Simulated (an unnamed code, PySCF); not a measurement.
Energy difference R1 → P1, each structure at its B3LYP-D3(BJ)/def2-TZVP stationary point, reached from a drawn start; harmonic modes at that level show minima.
R1, BClH6OSi (SMILES BO.[SiH3]Cl) (charge 0, multiplicity 1, Z-matrix in Å and degrees):
```
Si
H 1 1.4728
H 1 1.4733 2 111.46
H 1 1.4748 2 111.12 3 -124.43
Cl 1 2.0825 2 108.09 4 -117.20
H 5 2.4092 1 98.43 2 -86.19
O 6 0.9679 5 162.78 1 22.39
B 7 1.3461 6 113.70 5 16.48
H 8 1.1926 7 117.47 6 179.94
H 8 1.1998 9 121.89 7 -179.80
```
P1, BClH6OSi (SMILES BCl.O[SiH3]) (charge 0, multiplicity 1):
| atom | x (Å) | y (Å) | z (Å) |
|---|---|---|---|
| Cl | -1.0167 | -1.4093 | 1.2282 |
| B | -1.3890 | -0.6033 | -0.3668 |
| H | -1.4996 | -1.3424 | -1.2903 |
| H | -2.0105 | 0.4059 | -0.2895 |
| Si | 1.1601 | 0.4418 | -0.2045 |
| O | 0.8663 | 1.1905 | 1.2094 |
| H | 1.7252 | 1.4385 | -1.1287 |
| H | -0.1396 | -0.0008 | -0.8986 |
| H | 1.9386 | -0.8051 | -0.1211 |
| H | 0.3653 | 0.6842 | 1.8618 |

P less R. No zero-point or thermal terms. One arrangement of each flexible species, with no search for the lowest. No counterpoise correction.

Codes used: unnamed code (Gaussian basis) for Hartree–Fock, density functionals and correlated methods; PySCF for the D3/D4 terms. No computed number here is a measurement.

### Question
One of these levels gives 0.436 eV for the reaction energy. Name it.
(A) PBE0-D3(BJ)/def2-TZVPPD
(B) PBE-D4/def2-TZVPPD
(C) BLYP-D4/def2-TZVPPD

### Answer
A, PBE0-D3(BJ)/def2-TZVPPD. The others give 0.397 (PBE-D4/def2-TZVPPD), 0.518 (BLYP-D4/def2-TZVPPD)

The unnamed code is a first-principles code.
